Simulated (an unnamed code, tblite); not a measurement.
Forces on (Me2In-mu-OH)3 (C6H21In3O3) at its PBE0-D4/def2-SVP geometry. Charge 0, multiplicity 1.

In the def2 sets In takes a core potential; there is no spin–orbit coupling. The xTB rows come from tblite.

GFN1-xTB (tblite), largest force 0.80 eV/Å:

```xyz
33
positions Å, forces eV/Å
In    1.101    1.302    1.505   -0.126   -0.236   -0.165
C     2.315    0.820    3.230    0.447   -0.182    0.633
C     0.406    3.058    0.478   -0.234    0.611   -0.365
O    -0.672    0.090    1.834   -0.039   -0.109    0.355
In   -2.130   -0.684    0.424    0.307    0.033   -0.019
C    -2.909   -2.421    1.452   -0.282   -0.642    0.379
C    -2.891    1.055   -0.587   -0.254    0.599   -0.325
O    -0.696   -1.564   -0.950   -0.061   -0.361   -0.063
In    1.066   -0.702   -1.882   -0.120    0.037    0.283
C     2.279   -2.441   -2.310    0.449   -0.641   -0.153
C     0.341    1.039   -2.916   -0.260    0.580   -0.346
O     1.957    0.053   -0.050    0.346   -0.121    0.058
H     2.380   -0.271    3.364    0.005    0.388   -0.009
H     3.336    1.216    3.114   -0.271   -0.160    0.091
H     1.884    1.256    4.144    0.170   -0.172   -0.220
H    -0.489    3.461    0.975    0.281   -0.076   -0.230
H     1.183    3.836    0.467   -0.287   -0.173   -0.037
H     0.152    2.804   -0.562    0.060    0.145    0.378
H    -0.550   -0.508    2.580   -0.009    0.106   -0.188
H    -2.084   -3.052    1.821   -0.322    0.193   -0.112
H    -3.533   -3.027    0.777    0.185    0.116    0.245
H    -3.529   -2.123    2.311    0.185   -0.157   -0.221
H    -2.177    1.885   -0.487   -0.281   -0.262   -0.086
H    -3.853    1.368   -0.156    0.259   -0.023   -0.178
H    -3.040    0.838   -1.655    0.033    0.152    0.313
H    -0.580   -2.505   -0.777    0.002    0.211   -0.009
H     2.341   -3.096   -1.426    0.005    0.197   -0.332
H     1.851   -3.022   -3.141    0.168    0.107    0.259
H     3.300   -2.144   -2.593   -0.270   -0.160    0.092
H     0.177    0.821   -3.981    0.022    0.144    0.277
H     1.069    1.859   -2.834   -0.280   -0.197   -0.061
H    -0.612    1.362   -2.475    0.342   -0.058   -0.185
H     2.608   -0.563    0.304   -0.171    0.110   -0.059
```

GFN2-xTB (tblite), largest force 0.99 eV/Å:

```
In 0.012 0.051 0.030
C 0.520 -0.313 0.741
C -0.358 0.748 -0.547
O -0.008 -0.099 0.219
In -0.063 0.000 -0.001
C -0.245 -0.799 0.470
C -0.248 0.826 -0.457
O -0.017 -0.236 -0.015
In 0.020 0.004 -0.058
C 0.524 -0.797 -0.091
C -0.388 0.806 -0.384
O 0.204 -0.100 0.053
H 0.026 0.301 0.023
H -0.399 -0.134 0.015
H 0.142 -0.148 -0.370
H 0.289 -0.119 -0.131
H -0.239 -0.270 0.034
H 0.101 0.084 0.330
H -0.017 0.073 -0.096
H -0.271 0.123 -0.071
H 0.240 0.257 0.233
H 0.240 -0.078 -0.339
H -0.227 -0.248 -0.012
H 0.299 -0.136 -0.116
H 0.020 0.047 0.308
H -0.011 0.115 -0.021
H 0.026 0.127 -0.273
H 0.139 0.251 0.315
H -0.398 -0.082 0.105
H 0.074 0.034 0.332
H -0.187 -0.245 -0.041
H 0.280 -0.114 -0.147
H -0.078 0.072 -0.039
```

r2SCAN-D4/def2-SVP (unnamed code), largest force 0.18 eV/Å:

```
In 0.006 0.003 0.019
C 0.024 -0.019 0.033
C -0.032 0.029 -0.030
O -0.028 0.116 -0.112
In -0.014 -0.009 0.006
C -0.006 -0.040 0.021
C 0.011 0.027 -0.019
O -0.040 0.158 -0.044
In 0.012 -0.010 -0.012
C 0.025 -0.037 0.000
C -0.015 0.031 0.012
O -0.098 0.121 -0.079
H 0.002 0.003 0.001
H 0.009 -0.004 0.004
H 0.001 -0.003 0.011
H 0.004 0.000 -0.007
H -0.002 0.000 -0.001
H -0.005 0.008 -0.013
H 0.024 -0.113 0.132
H -0.006 0.003 -0.001
H -0.002 -0.011 0.001
H 0.000 -0.004 0.008
H 0.013 0.025 -0.004
H -0.015 0.006 0.010
H -0.004 0.001 -0.024
H 0.026 -0.175 0.036
H 0.001 -0.001 -0.002
H 0.000 -0.010 -0.001
H 0.010 -0.006 0.001
H -0.006 -0.006 -0.022
H 0.012 0.021 -0.001
H -0.025 0.017 0.006
H 0.119 -0.118 0.069
```

Wall-clock times with 33 atoms in the input: r2SCAN-D4/def2-SVP single point in the unnamed code, 23 s on 4 threads, on Arm Neoverse V2. The hosts were shared, so the times are rough. The unnamed code was a development build.
